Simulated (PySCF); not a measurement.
Delta-SCF ions had no search for a lower state. Excitations are Tamm–Dancoff values on a coarser integration grid. The basis has no diffuse functions, so Rydberg states are missing or too high.

## dipyranylidene `C1=CC(=C2C=COC=C2)C=CO1` (charge 0, multiplicity 1)

Computed with PySCF with PBE0-D3(BJ)/def2-SVP // B3LYP-D3(BJ)/def2-SVP.

```yaml
HOMO: -4.56 eV
dipole_moment: 0.00 D
LUMO: -0.68 eV
HOMO–LUMO gap: 3.89 eV
S1 excitation (TDA): 3.16 eV
S1 oscillator strength: 0.002
brightest of the four lowest singlets (TDA): 4.49 eV
T1 excitation (TDA): 1.93 eV
S1–T1 gap (TDA): 1.22 eV
vertical ionisation energy (Delta-SCF): 6.22 eV
adiabatic ionisation energy (no zero-point term): 6.01 eV
hole reorganisation energy (four-point): 0.371 eV
total_energy: -535.2687 Ha
cost: about 9 core-minutes (a rough figure)
```

Bond lengths (Å): C1–C2 1.346, C1–O12 1.366, C1–H13 1.090, C2–C3 1.460, C2–H14 1.090, C3–C4 1.379, C3–C10 1.460, C4–C5 1.460, C4–C9 1.460, C5–C6 1.346, C5–H15 1.090, C6–O7 1.366, C6–H16 1.090, O7–C8 1.366, C8–C9 1.346, C8–H17 1.090, C9–H18 1.090, C10–C11 1.346, C10–H19 1.090, C11–O12 1.366, C11–H20 1.090. Angles (°): C2–C1–O12 123.9, C2–C1–H13 124.5, O12–C1–H13 111.6, C1–C2–C3 121.9, C1–C2–H14 117.2, C3–C2–H14 121.0, C2–C3–C4 124.0, C2–C3–C10 112.1, C4–C3–C10 124.0, C3–C4–C5 124.0, C3–C4–C9 124.0, C5–C4–C9 112.1, C4–C5–C6 121.9, C4–C5–H15 121.0, C6–C5–H15 117.2, C5–C6–O7 123.9, C5–C6–H16 124.5, O7–C6–H16 111.6, C6–O7–C8 116.5, O7–C8–C9 123.9, O7–C8–H17 111.6, C9–C8–H17 124.5, C4–C9–C8 121.9, C4–C9–H18 121.0, C8–C9–H18 117.2, C3–C10–C11 121.9, C3–C10–H19 121.0, C11–C10–H19 117.2, C10–C11–O12 123.9, C10–C11–H20 124.5, O12–C11–H20 111.6, C1–O12–C11 116.5.
